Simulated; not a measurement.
(Cl2Ga-mu-NMe2)2 (C₄H₁₂Cl₄Ga₂N₂) was relaxed with r2SCAN-D4 (def2-SVP) in these states: charge +1 doublet, neutral singlet. The geometries follow in no particular order.

A:

```xyz
24

Ga   -1.1593    0.8601   -0.3362
Cl   -0.9947    1.8884   -2.1866
Cl   -2.9783    0.3040    0.6076
N    -0.3538   -1.2006   -0.9314
C    -1.1642   -2.3172   -0.4994
C     0.0942   -1.3044   -2.3019
Ga    1.2578   -0.5478    0.5604
Cl    0.9891   -2.0071    2.0792
Cl    2.9400   -0.4036   -0.7272
N     0.3420    1.1591    0.8978
C     1.1738    2.3359    0.5034
C    -0.1080    1.2898    2.3164
H    -0.5904   -3.2560   -0.6188
H    -1.4859   -2.2063    0.5416
H    -2.0479   -2.4074   -1.1596
H     0.6733   -2.2390   -2.4297
H    -0.7838   -1.3900   -2.9703
H     0.7045   -0.4438   -2.5954
H     0.5850    3.2598    0.6105
H     2.0574    2.4020    1.1566
H     1.5049    2.2408   -0.5387
H    -0.7192    0.4259    2.6073
H     0.7681    1.3498    2.9803
H    -0.7045    2.2075    2.4341
```

B:

```xyz
24

Ga    0.975   -0.709   -0.752
Cl    2.847    0.221   -1.299
Cl    0.624   -2.748   -1.379
N     0.583   -0.468    1.198
C     0.200   -1.719    1.887
C     1.661    0.218    1.942
Ga   -0.970    0.716    0.752
Cl   -2.846   -0.205    1.304
Cl   -0.609    2.754    1.374
N    -0.582    0.469   -1.198
C    -0.205    1.718   -1.893
C    -1.660   -0.223   -1.937
H    -0.161   -1.498    2.906
H    -0.601   -2.232    1.339
H     1.066   -2.398    1.956
H     1.321    0.469    2.961
H     2.549   -0.432    2.013
H     1.950    1.147    1.433
H     0.155    1.494   -2.911
H    -1.074    2.394   -1.963
H     0.595    2.236   -1.348
H    -1.944   -1.151   -1.424
H    -2.551    0.424   -2.006
H    -1.323   -0.476   -2.956
```

Q: Judge from the bond lengths which geometry belongs to which state (an estimate).

A: A is the charge +1 doublet (Ga1–N4 2.291 Å, N4–Ga7 2.291 Å, Ga1–Ga7 2.937 Å); B is the neutral singlet (Ga1–N4 2.003 Å, N4–Ga7 2.003 Å, Ga1–Ga7 2.842 Å).

Time and hardware: of two timed runs behind this (r2SCAN-D4/def2-SVP relaxation; inputs of 24 atoms), the shorter took 29 s of wall time and the longer 57 s, on one NVIDIA H100 GPU, with 2 threads of AMD EPYC 7R13. Launch command: `dft run in.yaml --threads 2 --pin off --events-out ev --progress --plain --max-ram 32768MiB --backend cuda --devices 0, --max-vram 18GiB`. The hosts and some GPUs were shared, so the times are rough. The program was a development build.
